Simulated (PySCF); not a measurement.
Identify the unknown among the candidates.

All candidates are C8H11 (doublet state).

* Dipole: 0.41 D [PBE0-D3(BJ)/def2-SVP]
* EPR g: 2.00267 [unrestricted B3LYP/IGLO-III on C, pcH-1 on H, mean-field spin–orbit]
* Rotational structure: rotational constants A, B, C: 3.692, 1.998, 1.868 GHz [PBE0-D3(BJ)/def2-SVP]
* EPR couplings: largest isotropic hyperfine couplings (means over sets of like nuclei): 13C +113.7, 1H +94.5, 1H +65.7, 13C +55.6, 1H -51.9 MHz [unrestricted B3LYP/IGLO-III on C, pcH-1 on H]

Electronic properties: PySCF, gas phase, density fitting. Levels stand in brackets. Geometry: PBE0-D3(BJ)/def2-SVP; no solvent or vibrations. Couplings of like nuclei are plain means over topologically equivalent atoms, as if these changed places fast (by rotation of a methyl-like group, say); in this geometry the members of some sets differ.

**Question.** Which candidate is it?
A. `CCC1=CC[C]=CC1` [doublet state]
B. `CCC1=[C]CC=CC1` [doublet state]
C. `CC1=C[C@@H]2C[CH][C@H]1C2` [doublet state]

**Answer.** C. It is `CC1=C[C@@H]2C[CH][C@H]1C2` [doublet state]. Numbering: `[CH3:1][C:2]1=[CH:3][C@@H:4]2[CH2:5][CH:6][C@H:7]1[CH2:8]2`. The optimised geometry has point group C1 and is an asymmetric top. The largest Mulliken spin population (1.03) sits on a carbon bonded to 2 C and H [C6]. The couplings belong to: 13C +113.7 MHz, carbon bonded to 2 C and H [C6]; 1H +94.5 MHz, hydrogen on C5; 1H +65.7 MHz, hydrogen on C5; 13C +55.6 MHz, carbon bonded to 3 C [C2]; 1H -51.9 MHz, hydrogen on C6.

The others, at the same levels:
- `CCC1=CC[C]=CC1` [doublet state] fails: its computed isotropic g value is 2.00227 (against 2.00267), rotational constant A is 4.096 GHz (against 3.692 GHz) and smallest rotational constant is 1.174 GHz (against 1.868 GHz).
- `CCC1=[C]CC=CC1` [doublet state] fails: its computed isotropic g value is 2.00233 (against 2.00267), rotational constant A is 4.349 GHz (against 3.692 GHz) and smallest rotational constant is 1.102 GHz (against 1.868 GHz).

Each candidate is one conformer, not necessarily the lowest. The conformers computed, where there is a choice (atom-mapped SMILES and torsion angles):
- `[CH3:1][CH2:2][C:3]1=[CH:4][CH2:5][C:6]=[CH:7][CH2:8]1`: C1–C2–C3–C4 -112°
- `[CH3:1][CH2:2][C:3]1=[C:4][CH2:5][CH:6]=[CH:7][CH2:8]1`: C1–C2–C3–C4 -3°

The conformers of `CC1=C[C@@H]2C[CH][C@H]1C2` [doublet state] aren't listed.

Timing: 6 timed runs behind this (inputs of 19 atoms) took 79 s to 5.9 min of wall time each (median 3 min), on one thread (processor not recorded).
